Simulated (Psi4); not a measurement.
singlet silylene (H₂Si), singlet, at a GFN2-xTB geometry; Psi4 1.11 with CCSD/def2-TZVP.

A correct input:

Input for Psi4:
```
memory 2 GB

molecule mol {
0 1
  Si   -0.006668   -0.002780    0.122759
  H     0.047787    1.131724   -0.834069
  H     0.045568   -1.092808   -0.884561
}

set basis def2-tzvp
set reference rhf

energy('ccsd')
print_variables()
```

It converges to -290.25889 Eh.

Edit:
```diff
 set reference rhf
+set docc [9, 1]
```

Task: Predict the outcome of the edited job.

Result: docc doesn't fit the electrons and irreps. The program stops before any SCF cycle: `Fatal Error: Got 10 alpha electrons, expected 8.`.

Edit:
```diff
-set basis def2-tzvp
+set basis de2-tzvp
 set reference rhf
```

Task: What does the program do after this edit?

Result: The basis name is misspelt as de2-tzvp. The program stops before any SCF cycle: `psi4.driver.qcdb.exceptions.BasisSetNotFound: BasisSet::construct: Unable to find a basis set for atom 1 for key BASIS among:`.

Edit:
```diff
 set reference rhf
+set e_conv df
```

Task: What does the program do after this edit?

Result: An option was typed that Psi4 doesn't have. The program stops before any SCF cycle: `Fatal Error: E_CONV is not a valid option.`.

Edit:
```diff
 0 1
-  Si   -0.006668   -0.002780    0.122759
-  H     0.047787    1.131724   -0.834069
-  H     0.045568   -1.092808   -0.884561
+Si   -0.01260115   -0.00525287    0.23198138
+H     0.09030468    2.13864818   -1.57616183
+H     0.08611127   -2.06510792   -1.67157746
 }
```

Task: Predict the outcome of the edited job.

Result: Coordinates in bohr were typed where the program reads ångström. The run ends without an error, but with the wrong result: -290.05463 Eh against -290.25889 Eh for the correct input (128.2 kcal/mol). Signs: nuclear repulsion 5.41 Eh in place of 10.21 Eh.
